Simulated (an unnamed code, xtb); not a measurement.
One start relaxed at several levels (xtb for GFN2-xTB, else the unnamed code in def2-TZVP with def2 ECPs; no orbitals frozen; the unnamed code runs restricted): [MoH5]+, start shape: square pyramidal.

```xyz
6

Mo    -0.0161    -0.0341    -0.0359
H      0.5581     1.1830     1.2452
H     -0.2314     1.0498    -1.5295
H     -1.8613     0.0259     0.1737
H     -0.0396    -1.6242     0.9250
H      1.5903    -0.6003    -0.7783
```
Charge +1, spin multiplicity 1.

The start has about C4v symmetry, which a relaxation tends to keep; saddle points are then followed down their imaginary modes, and whether a run stops on one can hang on numerical noise. Bonds are judged by distance (1.2 times the sum of covalent radii, 1.32 for bridging hydrogen, 1.5 where pieces are held stiffly; atoms across a flat four-ring of two O, N, S or halogen bridges, and doubly bridged s-block atoms, are not joined).

```
level                       first stationary point  lowering from it (kcal/mol)                                                                                                                                                                        final structure  point group  Mo–H bonds (Å)  lowest mode (cm⁻¹)  rough cost (core-s, shared machine)
--------  ----------------------------------------  ---------------------------  -------------------------------------------------------------------------------------------------------------------------------------------------------------------------------------  -----------  --------------  ------------------  -----------------------------------
GFN2-xTB                                   minimum                          0.0                                                                                                                       same bonds, five-coordinate with largest angles of 134° and 134°          C4v  1.676 to 1.727                 522                                    -
HF        saddle of order 3, 362i, 219i, 219i cm⁻¹                         47.5  formed H–H, H–H, centre five-coordinate with largest angles of 120° and 115°, with a short H···H contact of 0.77 Å (bonds: 2 H–H, 5 H–Mo); an H2 unit (H–H 0.77 Å) sits side-on at Mo           Cs  1.677 to 1.985                 359                                   40
MP2       saddle of order 3, 502i, 302i, 302i cm⁻¹                          8.9                                                                                                                       same bonds, five-coordinate with largest angles of 120° and 120°           Cs  1.631 to 1.662                 570                                   80
CCSD(T)   saddle of order 3, 471i, 291i, 291i cm⁻¹                          7.1                                                                                                                       same bonds, five-coordinate with largest angles of 120° and 120°           Cs  1.647 to 1.678                 339                                  700
```

MP2: Another start of this set ends 20.0 kcal/mol lower at this level (five-coordinate with largest angles of 109° and 109°; that end against this one: sorted bond angles differing by up to 57°; Cs).
CCSD(T): Frozen orbitals beyond the core potentials: 0.
